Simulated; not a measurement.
Question: Species: No3+. Configuration: [Xe] 4f14 5d10 5f13 6s1.5 6p6 7s0.5 (fractional occupations, a model configuration). All-electron calculation, scalar-relativistic Kohn-Sham, PBEsol, spin-polarised, spherical densities, finite nucleus; open shells are filled with parallel spins first (spin-orbit coupling, left out, can overturn this in heavy ions); Fermi nuclear charge, rms radius 5.9 fm (estimated from 0.836 A^(1/3) + 0.57 fm). Program: a radial shooting solver on a logarithmic mesh with Libxc functionals. Some entries of the table are withheld. Estimate them.

orbital  occ.  eigenvalue (eV)  r(max) (bohr)
1s up       1        -149927.0       0.006636
1s down     1        -149927.0       0.006636
2s up       1        -29239.38        0.04085
2s down     1        -29239.33        0.04085
2p up       3        -23288.62        0.03613
2p down     3        -23288.58        0.03613
3s up       1        -7640.371         0.1166
3s down     1        -7640.181         0.1166
3p up       3        -6026.065         0.1221
3p down     3        -6025.864         0.1221
3d up       5        -4843.017         0.1004
3d down     5        -4842.849         0.1004
4s up       1        -2080.717         0.2585
4s down     1        -2080.563         0.2585
4p up       3        -1555.749         0.2816
4p down     3        -1555.603         0.2816
4d up       5        -1104.983         0.2840
4d down     5        -1104.821         0.2840
4f up       7        -654.9057         0.2420
4f down     7        -654.6930         0.2420
5s up       1        -507.7405         0.5235
5s down     1        -507.1911         0.5234
5p up       3        -338.1148         0.5883
5p down     3        -337.4410         0.5882
5d up       5        -182.1617         0.6543
5d down     5        -181.3574         0.6539
6s up       1         -97.6094            (1)
6s down   0.5         -96.6484            (2)
6p up       3         -57.5966          1.325
6p down     3         -56.7918          1.328
5f up       7              (3)         0.7802
5f down     6              (4)         0.7792
7s up     0.5         -26.4986          2.561
7s down     0         -25.7363          2.565

Answer: 
(1) 6s up r(max) (bohr): 1.090
(2) 6s down r(max) (bohr): 1.090
(3) 5f up eigenvalue (eV): -40.3265
(4) 5f down eigenvalue (eV): -39.4119

Timing: the calculation behind this needed 0.35 s (wall time) on one thread of Arm Neoverse V2. The host was shared with other jobs.
